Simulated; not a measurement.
C5H8O2 can be A, `COC(=O)C1CC1`, or B, `C=CCOC(C)=O`.

Calculated with an electronic-structure code (gas phase, PBE0-D4/def2-TZVP geometries, no zero-point term in ΔE). CCSD(T)/CBS adds triple-zeta CCSD(T) − MP2 to the extrapolated MP2 energy (def2 sets, frozen cores). Functionals use def2-TZVPP. B3LYP here is the variant with VWN-RPA as its local correlation; programs differ in this. One conformer a species, not always the lowest.

A:

Z-matrix (Å, degrees):
```
C
O 1 1.422
H 1 1.091 2 110.7
H 1 1.088 2 105.9 3 -119.7
H 1 1.091 2 110.7 3 120.5
C 2 1.344 1 115.2 3 -60.5
C 6 1.476 2 112.5 1 -180.0
O 6 1.203 2 123.1 1 0.0
C 7 1.508 6 120.4 2 -34.8
C 7 1.508 6 120.4 2 34.8
H 7 1.081 6 112.2 2 -180.0
H 9 1.082 7 116.8 6 1.0
H 9 1.082 7 116.5 6 -141.0
H 10 1.082 7 116.5 6 141.0
H 10 1.082 7 116.8 6 -1.0
```

B:

Z-matrix (Å, degrees):
```
C
C 1 1.489
O 1 1.436 2 111.8
H 1 1.090 2 111.0 3 -117.0
H 1 1.093 2 110.6 3 121.0
C 2 1.324 1 123.4 3 118.6
H 2 1.086 1 116.0 3 -62.7
C 3 1.341 1 116.2 2 82.2
H 6 1.084 2 121.6 1 178.3
H 6 1.086 2 121.4 1 -1.2
C 8 1.497 3 110.9 1 180.0
O 8 1.202 3 123.7 1 -0.1
H 11 1.092 8 109.6 3 61.2
H 11 1.087 8 109.6 3 -178.0
H 11 1.091 8 110.1 3 -56.6
```

Task: Which is lower in electronic energy at CCSD(T)/CBS, and by how much? (Best estimate.)

Result: Computed: B, by 24.4 kJ/mol.

Task: Give E(B) − E(A) in kJ/mol with HF/def2-TZVPP, B3LYP-D4, B2PLYP, PBE-D4, MP2/def2-TZVPP, CCSD(T)/def2-TZVPP, r2SCAN-D4. (An estimate is asked.)

Result: Computed: HF/def2-TZVPP -33.8, B3LYP-D4 -28.8, B2PLYP -25.3, PBE-D4 -13.2, MP2/def2-TZVPP -9.8, CCSD(T)/def2-TZVPP -22.5, r2SCAN-D4 -13.2. None reverses the order clearly.

Largest T1 diagnostic: 0.014.

From PBE to PBE0 (25 % exact exchange), in def2-TZVPP and without D4, E(B) − E(A) moves by +7.0 kJ/mol. In def2-TZVPP, CCSD(T) changes the Hartree–Fock value by +11.3 kJ/mol (the triples alone add −0.7 kJ/mol) and MP2 changes it by +24.0 kJ/mol.

Wall times of runs on species here (15 atoms): PBE0-D4/def2-TZVPP single point (2 runs), 2.1 to 2.5 s each; PBE-D4/def2-TZVPP single point (2 runs), 2.7 to 3.9 s each; r2SCAN-D4/def2-TZVPP single point (2 runs), 2.9 to 4 s each; CCSD(T)/def2-TZVPP single point (2 runs), 9 to 9.5 s each; PBE0-D4/def2-TZVP relaxation (2 runs), 26 to 68 s each; PBE0-D4/def2-TZVP vibrational analysis, 4.7 min. They ran on one NVIDIA H100 GPU, with 2 threads of AMD EPYC 7R13. The hosts and some GPUs were shared, and the program was a development build.
